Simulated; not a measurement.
Question: These are the eigenvalues of the occupied orbitals of an atom or ion with whole-number occupations (Ry). All-electron calculation, scalar-relativistic Kohn-Sham, PBE, spin-polarised, spherical densities, point nucleus. Program: a radial shooting solver on a logarithmic mesh with Libxc functionals.

1s up: -7662.322
1s down: -7662.322
2s up: -1408.564
2s down: -1408.564
2p up: -1186.290
2p down: -1186.290
3s up: -349.7899
3s down: -349.7898
3p up: -287.3785
3p down: -287.3783
3d up: -229.6673
3d down: -229.6671
4s up: -86.21113
4s down: -86.21090
4p up: -65.80082
4p down: -65.80057
4d up: -44.05253
4d down: -44.05226
4f up: -20.54734
4f down: -20.54705
5s up: -18.33803
5s down: -18.33742
5p up: -12.24930
5p down: -12.24869
5d up: -5.60277
5d down: -5.60177
6s up: -3.08399
6s down: -3.08033
6p up: -1.72361
6p down: -1.71823
7p up: -0.41113

Which element is it, and in what charge state? The configuration may be excited. Open shells, if any, are filled with parallel spins first.

Answer: Z = 88, radium, charge +1: Ra+ in [Rn] 7p1. The list shows which subshells hold electrons but not how many an open one holds; the 1s level, -3831.2 hartree, gives Z - s = 87.5 by -(Z - s)^2/2, which with screening and relativity narrows Z to a few neighbours, and the depths of the outer levels then fix element, charge and occupations together.

Time and hardware: the calculation behind this took 0.38 s on one thread (processor not recorded).
